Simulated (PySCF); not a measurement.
GeFCl2Br, SMILES [F][Ge]([Cl])([Cl])[Br]. Coordinates come from a B3LYP-D3(BJ)/def2-SVP optimisation.

These are PySCF with B3LYP-D3(BJ)/def2-SVP values and carry that method's errors.

Harmonic wavenumbers (cm⁻¹): 109, 121, 156, 195, 208, 312, 429, 460, 733. Rotational constants (GHz): 1.591, 0.9777, 0.7937; symmetry number 1.

**Question.** Work out the zero-point energy and the ideal-gas rigid-rotor harmonic-oscillator thermochemistry at 298.15 K and 1 atm.

**Answer.** ZPE = ½ Σ hcν = ½ × 2723 cm⁻¹ = 3.89 kcal/mol. H − E(el) = 8.90 kcal/mol. Entropy in cal/(mol K): translation 42.36, rotation 29.94, vibration 16.46, total 88.76. G − E(el) = -17.56 kcal/mol. Cp = 22.56 cal/(mol K). Modes under 150 cm⁻¹ make the vibrational entropy uncertain.
